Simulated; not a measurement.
Rf+, configuration [Hg] 5f14 6p5 6d2 7s2 (not the ground configuration).

Method: scalar-relativistic Kohn-Sham, PW91, spin-polarised, spherical densities, finite nucleus; open shells are filled with parallel spins first (spin-orbit coupling, left out, can overturn this in heavy ions); Fermi nuclear charge, rms radius 5.95 fm (estimated from 0.836 A^(1/3) + 0.57 fm); computed with a radial shooting solver on a logarithmic mesh with Libxc functionals.

Energy parts (eV):
part                       energy
total                 -1046610.96
kinetic                1308978.70
electron-nucleus      -2720100.14
Hartree                 380698.53
exchange-correlation    -16188.06

Orbitals (lengths in bohr, moments of r in powers of bohr; <r^-3> diverges for s and p1/2; r(max) is where P^2 peaks):
orbital  occ.  eigenvalue (eV)  <r^-3>    r(max)
1s up       1        -157667.4       -  0.006353
1s down     1        -157667.3       -  0.006353
2s up       1        -30992.96       -   0.03947
2s down     1        -30992.89       -   0.03947
2p up       3        -24426.17   81680   0.03521
2p down     3        -24426.09   81680   0.03521
3s up       1        -8130.062       -    0.1129
3s down     1        -8130.026       -    0.1129
3p up       3        -6355.405   20820    0.1190
3p down     3        -6355.369   20820    0.1190
3d up       5        -5101.338    2028   0.09803
3d down     5        -5101.288    2028   0.09803
4s up       1        -2223.689       -    0.2503
4s down     1        -2223.614       -    0.2503
4p up       3        -1647.236    5832    0.2739
4p down     3        -1647.161    5832    0.2739
4d up       5        -1169.262   529.9    0.2764
4d down     5        -1169.178   529.9    0.2764
4f up       7        -698.5662   123.3    0.2350
4f down     7        -698.4888   123.3    0.2350
5s up       1        -535.2464       -    0.5051
5s down     1        -535.0806       -    0.5051
5p up       3        -348.0389    1558    0.5695
5p down     3        -347.8975    1558    0.5695
5d up       5        -181.0706   120.4    0.6317
5d down     5        -180.8900   120.5    0.6318
5f up       7         -29.0642   16.41    0.7416
5f down     7         -28.4838   16.65    0.7402
6s up       1         -88.8156       -     1.046
6s down     1         -87.7603       -     1.043
6p up       3         -44.6863   245.9     1.277
6p down     2         -43.1079   250.3     1.271
6d up       2         -11.2650   8.395     1.823
6d down     0          -9.6679   7.959     1.833
7s up       1         -13.6633       -     2.576
7s down     1         -12.4664       -     2.619
7p up       0          -6.8994   24.46     3.545
7p down     0          -6.2734   21.09     3.665

The highest occupied level is 6d up at -11.265 eV. The density falls to 0.001 e/bohr^3 at r = 4.54 bohr. The electron density at the nucleus is 1.951e+07 e/bohr^3 (large components only).

The run behind this took 0.37 s on one thread (processor not recorded).
